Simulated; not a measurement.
Successive ionisation energies (eV) of one element, from differences of total energies of ions in their ground configurations, starting at charge 44: 2187.2, 2264.4, 2342.5, 2421.4, 2501.2, 2581.8, 3007.6, 3082.8, 3158.2, 3234.0, 3309.9, 3406.2, 3484.5, 3563.2, 3642.1, 3721.2, 4183.0, 4260.4, 4336.9, 4435.7, 4514.5, 4592.3. Method: scalar-relativistic Kohn-Sham, PBE, spin-polarised, spherical densities, finite nucleus; open shells are filled with parallel spins first (spin-orbit coupling, left out, can overturn this in heavy ions); Fermi nuclear charge, rms radius 5.8153 fm; computed with a radial shooting solver on a logarithmic mesh with Libxc functionals. Which element is it?

Answer. Curium (Z = 96). The first species listed is Cm44+ in [Kr] 4d10 4f6, the last Cm65+ in [Ar] 3d10 4s2 4p1.

Cost: 23 timed runs behind this took 0.16 to 0.2 s of wall time each (median 0.18 s), on one thread (processor not recorded).
